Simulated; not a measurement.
Isoelectronic series with 27 electrons, each ion in its NIST ground configuration. All-electron calculation, scalar-relativistic Kohn-Sham, r2SCAN, spin-polarised, spherical densities, finite nucleus; open shells are filled with parallel spins first (spin-orbit coupling, left out, can overturn this in heavy ions); meta-GGA in the generalised Kohn-Sham scheme; Fermi nuclear charge, rms radius of each element as measured or else 0.836 A^(1/3) + 0.57 fm. Program: a radial shooting solver on a logarithmic mesh with Libxc functionals. Total energies (hartree) and orbital eigenvalues (eV):

| ion | configuration | E (hartree) | 3d down | 3d up |
|---|---|---|---|---|
| Lr76+ | [Ar] 3d9 | -31531.4217 | -10175.00 | -10186.80 |
| Rf77+ | [Ar] 3d9 | -32286.1107 | -10431.53 | -10443.46 |
| Db78+ | [Ar] 3d9 | -33054.4084 | -10691.37 | -10703.44 |
| Sg79+ | [Ar] 3d9 | -33836.6462 | -10954.53 | -10966.75 |
| Bh80+ | [Ar] 3d9 | -34633.1728 | -11221.03 | -11233.38 |
| Hs81+ | [Ar] 3d9 | -35444.6201 | -11490.86 | -11503.36 |
| Mt82+ | [Ar] 3d9 | -36269.8617 | -11764.05 | -11776.69 |
| Ds83+ | [Ar] 3d9 | -37110.8392 | -12040.60 | -12053.37 |

Run times: 8 timed runs behind this took 0.14 to 0.16 s of wall time each (median 0.15 s), on one thread (processor not recorded).
